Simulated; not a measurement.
All-electron atom: Fm2+ in [Rn] 5f12.

Method: Dirac Kohn-Sham, PBE, spin-unpolarised, spherical densities, finite nucleus; open shells fill j = l - 1/2 first; Fermi nuclear charge, rms radius 5.89 fm (estimated from 0.836 A^(1/3) + 0.57 fm); computed with a radial shooting solver on a logarithmic mesh with Libxc functionals.

Energy parts (eV):
| part | energy |
|---|---|
| total | -949146.94 |
| kinetic | 1221520.17 |
| electron-nucleus | -2503945.00 |
| Hartree | 348532.58 |
| exchange-correlation | -15254.69 |

Orbitals (lengths in bohr, moments of r in powers of bohr; r(max) is where P^2 peaks; r(90%) holds 90 % of the orbital's charge):
| orbital | occ. | eigenvalue (eV) | r(90%) | r(max) | <1/r> | <r> | small-component weight |
|---|---|---|---|---|---|---|---|
| 1s1/2 | 2 | -142151.3 | 0.0225 | 0.006922 | 143.4 | 0.01201 | 1.55e-01 |
| 2s1/2 | 2 | -27439.89 | 0.0789 | 0.04254 | 37.02 | 0.04948 | 3.72e-02 |
| 2p1/2 | 2 | -26579.98 | 0.0677 | 0.02952 | 37.10 | 0.03950 | 3.75e-02 |
| 2p3/2 | 4 | -20733.79 | 0.0828 | 0.03955 | 25.12 | 0.05089 | 3.05e-02 |
| 3s1/2 | 2 | -7114.979 | 0.192 | 0.1207 | 13.32 | 0.1294 | 1.29e-02 |
| 3p1/2 | 2 | -6711.967 | 0.184 | 0.1110 | 13.26 | 0.1208 | 1.29e-02 |
| 3p3/2 | 4 | -5335.798 | 0.212 | 0.1307 | 10.07 | 0.1412 | 1.08e-02 |
| 3d3/2 | 4 | -4700.320 | 0.188 | 0.09983 | 9.977 | 0.1211 | 1.07e-02 |
| 3d5/2 | 6 | -4435.873 | 0.196 | 0.1049 | 9.396 | 0.1270 | 1.03e-02 |
| 4s1/2 | 2 | -1906.260 | 0.400 | 0.2676 | 5.717 | 0.2792 | 4.85e-03 |
| 4p1/2 | 2 | -1717.910 | 0.400 | 0.2626 | 5.613 | 0.2760 | 4.75e-03 |
| 4p3/2 | 4 | -1344.355 | 0.454 | 0.2998 | 4.524 | 0.3147 | 3.95e-03 |
| 4d3/2 | 4 | -1046.633 | 0.456 | 0.2864 | 4.352 | 0.3084 | 3.74e-03 |
| 4d5/2 | 6 | -980.3030 | 0.471 | 0.2967 | 4.147 | 0.3195 | 3.55e-03 |
| 4f5/2 | 6 | -587.9808 | 0.464 | 0.2476 | 3.908 | 0.3022 | 3.21e-03 |
| 4f7/2 | 8 | -569.5593 | 0.471 | 0.2520 | 3.832 | 0.3075 | 3.13e-03 |
| 5s1/2 | 2 | -447.7130 | 0.800 | 0.5444 | 2.595 | 0.5677 | 1.68e-03 |
| 5p1/2 | 2 | -369.7368 | 0.830 | 0.5552 | 2.484 | 0.5844 | 1.58e-03 |
| 5p3/2 | 4 | -273.0947 | 0.946 | 0.6292 | 2.066 | 0.6659 | 1.28e-03 |
| 5d3/2 | 4 | -158.8676 | 1.06 | 0.6659 | 1.846 | 0.7283 | 1.06e-03 |
| 5d5/2 | 6 | -144.5859 | 1.10 | 0.6891 | 1.763 | 0.7563 | 9.90e-04 |
| 5f5/2 | 6 | -20.4909 | 1.76 | 0.8180 | 1.232 | 1.093 | 5.22e-04 |
| 5f7/2 | 6 | -18.5271 | 1.84 | 0.8359 | 1.190 | 1.135 | 4.92e-04 |
| 6s1/2 | 2 | -74.0989 | 1.79 | 1.144 | 1.073 | 1.257 | 4.02e-04 |
| 6p1/2 | 2 | -50.9911 | 2.02 | 1.239 | 0.9509 | 1.400 | 3.21e-04 |
| 6p3/2 | 4 | -36.3009 | 2.44 | 1.460 | 0.7681 | 1.677 | 2.20e-04 |

The highest occupied level is 5f7/2 at -18.527 eV. The density falls to 0.001 e/bohr^3 at r = 3.53 bohr.

The run behind this took 0.18 s on one thread (processor not recorded).
